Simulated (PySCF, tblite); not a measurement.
Compound: C5H11ClOSi.
Z-matrix (Å and degrees, GFN2-xTB geometry), rows numbered from 1:
```
C 
O   1  1.4096
C   2  1.3912  1  112.60
C   3  1.5066  2  119.74  1   -82.99
Si  4  1.8806  3  121.49  2   142.50
C   3  1.4978  2  118.10  1  -153.09
C   6  1.4986  3  118.88  4  -109.25
Cl  7  1.7900  6  110.29  3   147.29
H   1  1.0963  2  110.96  3   -60.38
H   1  1.0878  2  106.52  3  -179.62
H   1  1.0957  2  111.26  3    60.85
H   3  1.0906  2  113.29  1    63.37
H   4  1.0846  3  113.45  6   104.21
H   5  1.4653  4  108.04  3   -85.94
H   5  1.4606  4  109.26  3   153.42
H   5  1.4648  4  108.73  3    33.00
H   6  1.0835  3  116.82  4   107.62
H   7  1.0889  6  110.96  3    28.46
H   7  1.0901  6  111.59  3   -94.45
```

The calculation used PBE0/pcSseg-1 in PySCF (dipole) on a GFN2-xTB geometry, gas phase.

Masses are those of the commonest isotopes; rigid-rotor values at the optimised geometry. The values belong to one conformer with, in the numbering `[CH3:1][O:2][C@@H:3]1[C@@H:4]([SiH3:5])[C@@H:6]1[CH2:7][Cl:8]`, C1–O2–C3–C4 -83°, C4–C6–C7–Cl8 77°.

(1) Give the principal moments of inertia and the rotational constants in cm⁻¹.

(2) Classify the top.

(3) Is it planar, by Δ = Ic − Ia − Ib?

(4) Predict some low-J microwave lines.

Results:

(1) Ia = 344.27, Ib = 540.99, Ic = 816.23 u·Å²; 505379 MHz·u·Å²/I gives 1468, 934.2 and 619.2 MHz, that is A = 0.04897, B = 0.03116, C = 0.02065 cm⁻¹.

(2) An asymmetric top: κ = (2 × 934.2 − 1468 − 619.2)/(1468 − 619.2) = -0.26.

(3) Not planar: Δ = Ic − Ia − Ib = -69.03 u·Å². For a rigid frame Δ = −2 Σ m c², so Σ m c² = 34.52 u·Å² lies off the ab plane: 13.78 from hydrogen and 20.74 from heavier atoms. The atom farthest from that plane is 1.66 Å away.

(4) The dipole components are |μa| = 2.72 D, |μb| = 0.50 D, |μc| = 0.32 D. The squared components, which scale the intensities, stand as 1.00 : 0.03 : 0.01 (a : b : c). Some lines, for components of 0.1 D or more:

```
type  branch         J(Ka,Kc)    MHz  lower level (cm⁻¹)
   a       Q  3(2,1) ← 3(2,2)    461               0.403
   c       Q  3(2,2) ← 3(1,2)   1209               0.363
   a       Q  5(2,3) ← 5(2,4)   2156               0.859
   c       Q  3(3,1) ← 3(2,1)   3052               0.419
   b       Q  5(3,3) ← 5(2,4)   4166               0.859
   a       Q  5(1,4) ← 5(1,5)   4211               0.705
   b       Q  4(4,1) ← 4(3,2)   4709               0.733
   b       R  2(2,1) ← 1(1,0)   5023               0.080
   a       R  4(1,4) ← 3(1,3)   5427               0.301
   a       R  5(1,5) ← 4(1,4)   6693               0.482
   b       R  3(3,1) ← 2(2,0)   8070               0.251
   c       R  3(3,0) ← 2(2,0)   8093               0.251
   b       R  5(2,4) ← 4(1,3)   8316               0.582
   c       R  4(1,3) ← 3(0,3)   8579               0.295
   b       R  5(3,3) ← 4(2,2)  10553               0.646
   b       R  5(4,2) ← 4(3,1)  12555               0.738
   c       R  5(4,2) ← 4(3,2)  12704               0.733
```

Its GFN2-xTB frequencies are all real (lowest 46 cm⁻¹). Constants of a rigid frame at the computed geometry: no zero-point averaging, no centrifugal distortion. A rigid rotor knows nothing of internal rotation, which can split or shift real lines. Quadrupole hyperfine structure (35Cl) is left out.

Wall times with 19 atoms in the input: PBE0/pcSseg-1 NMR shielding in PySCF, 31 s, on one thread of Arm Neoverse V2. The hosts were shared with other jobs, which can slow a run.
